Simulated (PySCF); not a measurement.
Isomers of C5H11NO2Si, one GFN2-xTB conformer each. Single-point energies are computed at PBE0/pcSseg-1 (PySCF, gas phase, no added dispersion term), electronic only.

| SMILES | GFN2-xTB relative energy (kcal/mol) |
| --- | --- |
| COC[SiH2]O[C@H](C)C#N | 26.4 |
| C[Si@@H]1NCC[C@@H]1C(=O)O | 0.8 |
| C=CO[Si@@H](O)[C@@H]1CCN1 | 0.0 |
| O=C(O)[C@H]1C[C@H](N[SiH3])C1 | 5.8 |
| C/C(=N\[SiH3])[C@H](C)OC=O | 13.0 |
| CCO[SiH2]/N=C/C(C)=O | 4.3 |

Conformers: `[CH3:1][O:2][CH2:3][SiH2:4][O:5][C@H:6]([CH3:7])[C:8]#[N:9]` with C1–O2–C3–Si4 -172°, O2–C3–Si4–O5 61°, C3–Si4–O5–C6 -42°, Si4–O5–C6–C7 -160°; `[CH3:1][Si@@H:2]1[NH:3][CH2:4][CH2:5][C@@H:6]1[C:7](=[O:8])[OH:9]` with C5–C6–C7–O8 152°, C6–C7–O9–H -177°, C1–Si2–N3–C4 -129°, Si2–N3–C4–C5 33°, N3–C4–C5–C6 -44°, C4–C5–C6–C7 155°; `[CH2:1]=[CH:2][O:3][Si@@H:4]([OH:5])[C@@H:6]1[CH2:7][CH2:8][NH:9]1` with C1–C2–O3–Si4 -6°, C2–O3–Si4–O5 56°, O3–Si4–O5–H 149°, O3–Si4–C6–C7 -62°, Si4–C6–C7–C8 -122°, C6–C7–C8–N9 11°, C7–C8–N9–C6 -11°, Si4–C6–N9–C8 131°; `[O:1]=[C:2]([OH:3])[C@H:4]1[CH2:5][C@H:6]([NH:7][SiH3:8])[CH2:9]1` with O1–C2–O3–H 0°, O1–C2–C4–C5 110°, C5–C6–N7–Si8 91°, C2–C4–C5–C6 108°, C4–C5–C6–N7 129°, C5–C6–C9–C4 -9°, C2–C4–C9–C6 -105°; `[CH3:1]/[C:2](=[N:3]\[SiH3:4])[C@H:5]([CH3:6])[O:7][CH:8]=[O:9]` with C1–C2–C5–C6 137°, C2–C5–O7–C8 -100°, C5–O7–C8–O9 1°; `[CH3:1][CH2:2][O:3][SiH2:4]/[N:5]=[CH:6]/[C:7]([CH3:8])=[O:9]` with C1–C2–O3–Si4 165°, C2–O3–Si4–N5 -50°, O3–Si4–N5–C6 -126°, N5–C6–C7–C8 10°.

Task: What does PBE0/pcSseg-1 give for the same structures?

Result: 
```
                       SMILES  PBE0/pcSseg-1 E (Eh)  PBE0/pcSseg-1 (kcal/mol)  GFN2-xTB (kcal/mol)  point group
    C[Si@@H]1NCC[C@@H]1C(=O)O            -691.27521                       0.0                  0.8           C1
         CCO[SiH2]/N=C/C(C)=O            -691.22875                      29.2                  4.3           C1
    C=CO[Si@@H](O)[C@@H]1CCN1            -691.22605                      30.9                  0.0           C1
O=C(O)[C@H]1C[C@H](N[SiH3])C1            -691.21611                      37.1                  5.8           C1
   C/C(=N\[SiH3])[C@H](C)OC=O            -691.20814                      42.1                 13.0           C1
        COC[SiH2]O[C@H](C)C#N            -691.19146                      52.6                 26.4           C1
```

GFN2-xTB puts C=CO[Si@@H](O)[C@@H]1CCN1 lowest instead; measured from each level's own lowest isomer, the values differ by up to 31.3 kcal/mol (O=C(O)[C@H]1C[C@H](N[SiH3])C1: 5.8 against 37.1). As drawn, the lowest has a C=O bond, an O–H bond and an N–H bond, which the highest lacks; the highest has a C≡N group and an Si–O bond, which the lowest lacks. Neighbours under 2.5 kcal/mol apart (CCO[SiH2]/N=C/C(C)=O and C=CO[Si@@H](O)[C@@H]1CCN1) can change places with a better method, another conformer or zero-point energy.

Task: Which frontier levels, dipoles and rotational constants go with these structures?

Result: 
```tsv
SMILES	HOMO (eV, PBE0/pcSseg-1)	LUMO (eV)	dipole (D)	A, B, C (MHz)
C[Si@@H]1NCC[C@@H]1C(=O)O	-6.77	0.47	2.74	1942, 1194, 924.7
CCO[SiH2]/N=C/C(C)=O	-7.07	-2.36	2.30	2406, 586.8, 516.4
C=CO[Si@@H](O)[C@@H]1CCN1	-6.51	0.76	2.49	3464, 768.0, 710.7
O=C(O)[C@H]1C[C@H](N[SiH3])C1	-6.79	0.26	1.31	4082, 576.2, 568.3
C/C(=N\[SiH3])[C@H](C)OC=O	-6.96	-0.60	2.04	2675, 703.0, 623.9
COC[SiH2]O[C@H](C)C#N	-7.64	0.21	2.23	1671, 1166, 794.7
```

Cost: 6 timed runs behind this (PBE0/pcSseg-1 NMR shielding; inputs of 20 atoms) took 36 s to 1.8 min of wall time each (median 69 s), on one thread of various Arm Neoverse and Intel Xeon processors. The hosts were shared with other jobs, which can slow a run.
